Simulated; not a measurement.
Reactions of `C#CO[CH2][AlH][CH3]`.

Program: an electronic-structure code. Geometries: PBE0-D4/def2-TZVP. ΔE: electronic, gas phase. CCSD(T)/CBS adds triple-zeta CCSD(T) − MP2 to the extrapolated MP2 energy (def2 sets, frozen cores). This one scheme is used for every species. Functionals use def2-TZVPP. def2 core potentials past Kr. For I, Se, Sn, Te outer-core shells are correlated without core-valence functions, which leaves a few kJ/mol of doubt a bond. Scalar relativity is left out up to krypton. Each species was taken in one conformer, which may not be the lowest.

```csv
reaction,ωB97X-V (kJ/mol),MP2/CBS(def2) (kJ/mol)
`C#CO[CH2][AlH][CH3]` + `C=CI` → `[CH3][AlH]/[CH]=C/I` + `C#COC`,-2,-9
`C#CO[CH2][AlH][CH3]` + `F[SiH3]` → `[CH3][AlH][CH2][SiH2]F` + `C#CO`,-84,-96
`C#CO[CH2][AlH][CH3]` + `C[SeH]` → `[CH3][AlH][Se]C` + `C#COC`,-103,-114
`C#CO[CH2][AlH][CH3]` + `BO` → `[CH3][AlH][BH]O` + `C#COC`,64,72
`C#CO[CH2][AlH][CH3]` + `N=CO` → `C#CO[CH2][AlH][OH]` + `CC=N`,-110,-123
`C#CO[CH2][AlH][CH3]` + `[OH][AlH][OH]` → `[CH3][AlH][OH]` + `C#CO[CH2][AlH][OH]`,1,3
`C#CO[CH2][AlH][CH3]` + `F[SiH2]CS` → `[CH3][AlH][SiH2]F` + `C#COCCS`,52,62
`C#CO[CH2][AlH][CH3]` + H₂Te → `[CH3][AlH][TeH]` + `C#COC`,-106,-122
`C#CO[CH2][AlH][CH3]` + `[SnH4]` → `[CH3][AlH][SnH3]` + `C#COC`,-23,-32
`C#CO[CH2][AlH][CH3]` + CH₃SH → `[CH3][AlH][S]C` + `C#COC`,-95,-103
```

Task: Give the CCSD(T)/CBS values in the same order. (An estimate is asked.)

Result: Computed: -6, -91, -109, 64, -121, 2, 53, -114, -32, -100 kJ/mol.

Largest T1 diagnostic: 0.014, for `N=CO`.

Wall-clock times of runs on species here (3 to 13 atoms): PBE0-D4/def2-TZVPP single point (25 runs), 0.25 to 4.7 s each; wB97X-V/def2-TZVPP single point (25 runs), 0.75 to 13 s each; PBE0-D4/def2-TZVP vibrational analysis (20 runs), 1.5 s to 4.1 min each; CCSD(T)/def2-TZVPP single point (25 runs), 0.75 s to 17 min each. They ran on 2 to 4 threads of various AMD EPYC, Arm Neoverse and Intel Xeon processors (where recorded). Some hosts were shared, so the times are rough. The program was a development build.
